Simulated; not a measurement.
Species: At IV. Configuration: [Hg] 6p2. All-electron calculation, Dirac Kohn-Sham, LDA (Slater exchange, Perdew-Wang correlation), spin-unpolarised, spherical densities, point nucleus; open shells fill j = l - 1/2 first. Program: a radial shooting solver on a logarithmic mesh with Libxc functionals.

Unscreened Slater integrals over Kohn-Sham orbitals (eV). Large and small components are both included. Empty in this configuration: 6p3/2.

integral          value
F0(6p1/2,6p1/2)  11.610
F0(6p1/2,6s1/2)  12.306
G1(6p1/2,6s1/2)  8.3769
F0(6p1/2,5d5/2)  13.949
G3(6p1/2,5d5/2)  1.9025
F0(6p1/2,5d3/2)  14.020
G1(6p1/2,5d3/2)  2.0408
F0(6p1/2,6p3/2)  11.015
G2(6p1/2,6p3/2)  5.8559
F0(6s1/2,6s1/2)  13.197
F0(6s1/2,5d5/2)  15.473
G2(6s1/2,5d5/2)  3.1962
F0(6s1/2,5d3/2)  15.571
G2(6s1/2,5d3/2)  2.9105
F0(6s1/2,6p3/2)  11.568
G1(6s1/2,6p3/2)  6.9969
F0(5d5/2,5d5/2)  21.652
F2(5d5/2,5d5/2)  11.404
F4(5d5/2,5d5/2)  7.6759
F0(5d5/2,5d3/2)  21.994
F2(5d5/2,5d3/2)  11.573
G2(5d5/2,5d3/2)  11.549
G4(5d5/2,5d3/2)  7.7776
F0(5d5/2,6p3/2)  12.824
F2(5d5/2,6p3/2)  4.2179
G1(5d5/2,6p3/2)  1.4439
G3(5d5/2,6p3/2)  1.3110
F0(5d3/2,5d3/2)  22.356
F2(5d3/2,5d3/2)  11.774
F0(5d3/2,6p3/2)  12.880
F2(5d3/2,6p3/2)  4.0922
G1(5d3/2,6p3/2)  1.2907
G3(5d3/2,6p3/2)  1.2051
F0(6p3/2,6p3/2)  10.532
F2(6p3/2,6p3/2)  5.8064

Run time: the calculation behind this needed 0.18 s on one thread (processor not recorded).
